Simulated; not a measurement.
`[SiH3][CH2][AlH][SiH2]Cl` + `[InH3]` → `[SiH3][CH2][InH2]` + `[AlH2][SiH2]Cl`  (formal exchange of groups at a C–Al bond)

Computed with an electronic-structure code on PBE0-D4/def2-TZVP structures; ΔE is electronic, products minus reactants. CCSD(T)/CBS adds triple-zeta CCSD(T) − MP2 to the extrapolated MP2 energy (def2 sets, frozen cores). DFT in def2-TZVPP. def2 core potentials past Kr. For In outer-core shells are correlated without core-valence functions, which leaves a few kJ/mol of doubt a bond. Each species was taken in one conformer, which may not be the lowest. Close contacts that the SMILES don't draw, and that count in the energies: Cl···Al 2.50 Å in `[SiH3][CH2][AlH][SiH2]Cl`.

```tsv
level	ΔE (kJ/mol)
ωB97M-V	34.1
r2SCAN	30.9
MP2/def2-TZVPP	18.0
CCSD/CBS(def2)	12.4
```

(1) What does CCSD(T)/CBS give? (Best estimate.)

Largest T1 diagnostic among the species: 0.014.

## Answers

(1) Computed: +16.4 kJ/mol. The listed levels differ from it by 17.7, 14.5, 1.6, -4.0 kJ/mol.

In def2-TZVPP, CCSD(T) changes the Hartree–Fock value by +20.7 kJ/mol (the triples alone add +4.0 kJ/mol) and MP2 changes it by +19.0 kJ/mol. The D4 term adds +10.8 kJ/mol with B3LYP and +6.3 kJ/mol with PBE0; it sums over pairs of atoms, weighted by their polarisabilities, and B3LYP, whose exchange is more repulsive, gets the larger term.

B3LYP here is the variant with VWN-RPA as its local correlation; programs differ in this.

CCSD(T)/CBS has its own doubt, a few kJ/mol and more with outer-core shells, so smaller differences from it don't rank the levels.

Wall times of runs on species here (4 to 13 atoms): PBE0-D4/def2-TZVPP single point (4 runs), 1.1 to 6.5 s each on 2 to 4 threads; wB97M-V/def2-TZVPP single point (4 runs), 4.6 to 24 s each on 2 to 4 threads; PBE0-D4/def2-TZVP vibrational analysis (3 runs), 30 s to 3.3 min each on 2 threads; CCSD(T)/def2-TZVPP single point (4 runs), 3.8 s to 17 min each on 2 to 4 threads. The processor was Arm Neoverse V1 (where recorded). Some hosts were shared, so the times are rough. The program was a development build.
